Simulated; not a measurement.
This geometry of CH3BN2O (8 atoms, charge 0, multiplicity 1) is a first-order saddle point.

All numbers below come from RKS PBE/def2-SVP.

```xyz
8
Properties=species:S:1:pos:R:3
N 1.730 -1.565 1.446
C 0.914 -0.959 0.860
B -0.183 -0.170 0.055
N 0.092 1.170 -0.261
O -1.378 -0.788 -0.264
H 0.951 1.646 0.017
H -0.582 1.760 -0.751
H -1.453 -1.152 -1.160
```

(1) Which two structures does it join? (They come from a converged band through this point; their orientation in space is the band's.)

(2) How far does it lie above each of them?

## Answers

(1) No bond is made or broken. The height of N4 over the plane of its neighbours goes from 0.00 to 0.00 Å.

Image 0:

```xyz
8
Properties=species:S:1:pos:R:3
N 1.558 -1.676 1.326
C 0.832 -0.981 0.720
B -0.164 -0.088 -0.098
N 0.101 1.285 -0.233
O -1.281 -0.642 -0.677
H 0.914 1.739 0.177
H -0.518 1.904 -0.756
H -1.351 -1.598 -0.514
```

Image 6:

```xyz
8
Properties=species:S:1:pos:R:3
N 1.849 -1.506 1.472
C 1.005 -1.000 0.833
B -0.100 -0.285 -0.016
N 0.037 1.103 -0.234
O -1.119 -1.077 -0.481
H 0.822 1.632 0.143
H -0.620 1.671 -0.769
H -1.782 -0.594 -1.003
```

(2) 0.37 eV above the first and 0.27 eV above the second. This is the barrier of this one path; another mechanism may lie lower.

The run took 110 s on 1 thread of Intel(R) Xeon(R) Platinum 8488C (Sapphire Rapids), with other jobs on the host, peak memory 0.14 GiB.
